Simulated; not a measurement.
Species: H. Configuration: 1s1. Calculated with a radial shooting solver on a logarithmic mesh with Libxc functionals: non-relativistic Kohn-Sham, MS2 meta-GGA, spin-polarised, spherical densities, point nucleus; open shells are filled with parallel spins first; meta-GGA in the generalised Kohn-Sham scheme.

Normalised radial functions P(r) = r R(r), r in bohr:

| r | 1s up |
|---|---|
| 0.09226 | 0.1700 |
| 0.1074 | 0.1949 |
| 0.125 | 0.2229 |
| 0.1456 | 0.2542 |
| 0.1695 | 0.2889 |
| 0.1973 | 0.3269 |
| 0.2297 | 0.3683 |
| 0.2674 | 0.4127 |
| 0.3113 | 0.4594 |
| 0.3624 | 0.5077 |
| 0.4218 | 0.5563 |
| 0.4911 | 0.6034 |
| 0.5717 | 0.6470 |
| 0.6656 | 0.6845 |
| 0.7748 | 0.7131 |
| 0.902 | 0.7295 |
| 1.05 | 0.7310 |
| 1.222 | 0.7151 |
| 1.423 | 0.6803 |
| 1.657 | 0.6267 |
| 1.929 | 0.5564 |
| 2.245 | 0.4734 |
| 2.614 | 0.3838 |
| 3.043 | 0.2946 |
| 3.543 | 0.2126 |
| 4.124 | 0.1429 |
| 4.801 | 0.0885 |
| 5.589 | 0.0498 |

1s up: eigenvalue -8.061 eV, 0 radial nodes, <r> = 1.52 bohr, 90 % of the charge inside 2.71 bohr.

Run time: the run behind this took 0.02 s on one thread (processor not recorded).
